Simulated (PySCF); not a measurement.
In2(mu-NH2)2(F)4 (F4H4In2N2), SMILES [NH2][In]([F])[F].[NH2][In]([F])[F] (of the two monomers; the molecule is their bridged dimer), neutral, multiplicity 1. Atoms are numbered in the order given.

```xyz
12

In     0.0000     0.0000     1.6173
In     0.0000     0.0000    -1.6173
N     -1.4901     0.0000     0.0000
H     -2.1020    -0.8210     0.0000
H     -2.1020     0.8210     0.0000
F      0.0000     1.7275     2.5378
F      0.0000    -1.7275     2.5378
N      1.4901     0.0000     0.0000
H      2.1020    -0.8210     0.0000
H      2.1020     0.8210     0.0000
F      0.0000     1.7275    -2.5378
F      0.0000    -1.7275    -2.5378
```
Charge 0, spin multiplicity 1.

The structure is a stationary point at r2SCAN-D4/def2-SVP. The isomer is the one that the SMILES or the coordinates give; other isomers of the formula were not compared. The def2 effective core potentials stand for the cores of In; spin–orbit coupling is left out. One conformer was computed; it need not be the lowest.

The numbers are results of r2SCAN-D4/def2-SVP run with PySCF, not measurements.

Frequencies are harmonic and unscaled.

Computed harmonic wavenumbers and intensities:
| mode | ν (cm⁻¹) | IR (km/mol) | moving atoms (share of kinetic energy) |
|---|---|---|---|
| 1 | 40 | 8.9 | F 87 %, N 10 % |
| 2 | 56 | 0.0 | F 100 % |
| 3 | 58 | 0.0 | F 65 %, In 34 % |
| 4 | 99 | 0.0 | F 86 %, In 13 % |
| 5 | 104 | 0.0 | F 57 %, In 42 % |
| 6 | 112 | 0.0 | N 48 %, F 26 %, H 26 % |
| 7 | 117 | 67.9 | F 83 %, In 15 % |
| 8 | 125 | 64.5 | F 77 %, In 18 % |
| 9 | 130 | 0.0 | N 45 %, H 36 %, F 10 %, In 10 % |
| 10 | 174 | 0.0 | In 76 %, F 21 % |
| 11 | 394 | 0.0 | N 73 %, H 20 % |
| 12 | 432 | 56.9 | N 71 %, H 18 %, In 11 % |
| 13 | 449 | 68.7 | N 75 %, In 14 %, H 11 % |
| 14 | 500 | 0.0 | N 85 %, H 11 % |
| 15 | 515 | 0.0 | H 76 %, N 24 % |
| 16 | 586 | 37.0 | H 63 %, N 26 %, F 11 % |
| 17 | 587 | 77.7 | F 94 % |
| 18 | 597 | 0.0 | F 92 %, In 8 % |
| 19 | 628 | 0.0 | F 80 %, In 20 % |
| 20 | 635 | 184.7 | F 70 %, In 21 % |
| 21 | 779 | 0.0 | H 100 % |
| 22 | 805 | 0.0 | H 78 %, N 22 % |
| 23 | 810 | 0.0 | H 99 % |
| 24 | 820 | 225.4 | H 80 %, N 19 % |
| 25 | 1526 | 58.6 | H 92 %, N 8 % |
| 26 | 1537 | 0.0 | H 93 % |
| 27 | 3486 | 73.0 | H 96 % |
| 28 | 3487 | 0.0 | H 96 % |
| 29 | 3576 | 0.0 | H 92 %, N 8 % |
| 30 | 3576 | 96.1 | H 92 %, N 8 % |
